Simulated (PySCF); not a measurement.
Molecule: SMILES BrC(=C)[S@](C)=O, C$_{3}$H$_{5}$BrOS.

Numbering as in the mapped SMILES `[CH2:1]=[C:2]([Br:3])[S@:4]([CH3:5])=[O:6]`. Hydrogens are named by the atom that carries them. Ha(C1) is cis to Br3; Hb(C1) is trans to Br3.

Geometry PBE0-D3(BJ)/def2-SVP throughout; GIAO in PySCF 2.14.0 with density-fitted response routines, gas phase, one conformer, non-relativistic; equivalent atoms averaged; basis pcSseg-1.

(1) How do the absolute shieldings σ depend on the functional? (ppm; last column core-seconds on shared hosts with different chips, so compare them loosely; the GGAs took longer than the global hybrids here, which isn't the general rule, and the cause wasn't traced)

(2) Which nucleus moves most, in ppm?

Answers

(1) 
```tsv
functional	kind	C2	C1	C5	Br3	S4	O6	Hb(C1)	Ha(C1)	H(C5)	core-s
HF	Hartree–Fock	40.9	52.2	152.2	2317.9	236.9	291.8	24.18	24.89	29.16	10
LDA	LDA	8.2	51.8	133.6	1977.4	121.6	199.3	23.81	24.36	28.33	21
PBE	GGA	16.1	56.2	135.0	2005.2	144.5	201.6	24.22	24.84	28.74	26
BLYP	GGA	7.6	51.8	129.0	1970.9	120.1	193.1	24.50	25.14	28.93	25
BP86	GGA	15.2	55.7	134.4	2002.8	138.6	200.9	24.28	24.90	28.78	25
OPBE	GGA	32.3	65.3	143.5	2040.1	184.0	217.2	24.13	24.78	28.75	26
KT2	GGA	29.9	66.5	139.5	2053.3	182.0	198.2	24.29	24.93	28.74	20
KT3	GGA	31.9	67.0	139.9	2040.3	186.2	203.6	24.43	25.12	28.91	20
B97-D	GGA	19.3	59.1	134.6	1997.5	146.3	204.1	24.47	25.15	28.92	21
B3LYP	global hybrid	13.9	50.4	134.3	2047.7	139.6	217.6	24.36	24.99	28.93	14
PBE0	global hybrid	23.6	54.4	141.0	2098.6	168.0	230.8	24.11	24.71	28.79	14
mPW1PW91	global hybrid	22.7	53.3	140.1	2093.0	163.0	230.3	24.16	24.77	28.83	14
WP04	global hybrid	7.3	42.8	128.1	1955.7	111.6	205.7	24.60	25.33	29.11	14
B97-2	global hybrid	25.9	57.1	140.7	2082.4	169.9	229.0	24.27	24.90	28.89	14
BHandHLYP	global hybrid	23.3	49.5	141.2	2152.7	172.6	248.6	24.23	24.87	28.97	15
CAM-B3LYP	range-separated hybrid	18.8	48.7	137.9	2087.0	151.8	238.8	24.22	24.81	28.88	20
wB97X-D	range-separated hybrid	25.5	51.9	140.6	2108.5	164.6	242.1	24.21	24.80	28.90	20
LC-wPBE	range-separated hybrid	31.3	50.1	146.0	2136.1	181.5	264.7	24.04	24.58	28.86	24
```

(2) Br3 (bromine bonded to C): from 1955.7 ppm with WP04 to 2317.9 ppm with HF. The smallest spread is 0.79 ppm, at Hb(C1). Proton shifts span only some 12 ppm, so a few tenths of a ppm matter as much there as several ppm in carbon.

Relativistic effects, spin–orbit coupling among them, are left out; they matter for Br and for the light atoms bonded to it.
